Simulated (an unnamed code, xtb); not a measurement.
C3H7NOSi: 8 structures ranked

8 gas-phase structures of C3H7NOSi, from a drawn sample of its isomers (lower ones may exist). Each was relaxed with GFN2-xTB; where two conformers were screened, the lower at r2SCAN-D4/def2-SVP//GFN2-xTB is listed:

A. `N#CCCO[SiH3]`, a singlet
B. `C[SiH2]OCC#N`, a singlet
C. `CCO[SiH2]C#N`, a singlet
D. `C=N/C=C/O[SiH3]`, a singlet
E. `[H]/N=C/C(=C)O[SiH3]`, a singlet
F. `O[Si@@H]1C=CCN1`, a singlet
G. `CO[Si@H](C)C#N`, a singlet
H. `[H]/N=C1/CO[SiH2]C1`, a singlet

**Question.** Estimate their order in r2SCAN-D4/def2-SVP//GFN2-xTB energy at these geometries, lowest first.

**Answer.** Calculated order at r2SCAN-D4/def2-SVP//GFN2-xTB: F (0.000), G (0.657), C (1.081), H (1.163), B (1.344), A (1.615), E (1.811), D (2.313) eV.

Energies above the lowest of each column, in eV; the last columns are at r2SCAN-D4/def2-SVP geometries and were run for some of them only (a dash: not run or not comparable):

```csv
structure,GFN2-xTB,HF/STO-3G,r2SCAN-D4/def2-SVP//GFN2-xTB,r2SCAN-D4/def2-SVP,CCSD(T)/def2-SVP + ΔMP2/def2-TZVPP
F,0.000,0.716,0.000,0.000,0.000
G,1.284,0.000,0.657,0.681,0.520
C,0.926,0.483,1.081,1.077,0.930
H,0.307,0.935,1.163,–,–
B,1.004,0.870,1.344,–,–
A,0.556,1.291,1.615,–,–
E,0.887,3.053,1.811,–,–
D,0.902,3.135,2.313,–,–
```

CCSD(T)/def2-SVP + ΔMP2/def2-TZVPP puts F lowest of those it was run on; HF/STO-3G picks G. Flexible structures stand in one conformer each, not always the lowest. Frequencies (GFN2-xTB) were run for C, F, G alone. The ΔMP2 step shifts differences by up to 0.342 eV, which makes them less sure. ΔMP2 is the change of the MP2 energy from the smaller to the larger basis.

Over these structures GFN2-xTB departs from r2SCAN-D4/def2-SVP//GFN2-xTB by 0.548 eV on average once a common shift is removed. The r2SCAN-D4/def2-SVP//GFN2-xTB energy: about 3.1 s on a shared host (unnamed code, xtb 6.7.1).

Hardware used for the timed runs behind this: 2 threads of Intel Xeon at 2.7 GHz. The machines were shared with other jobs.
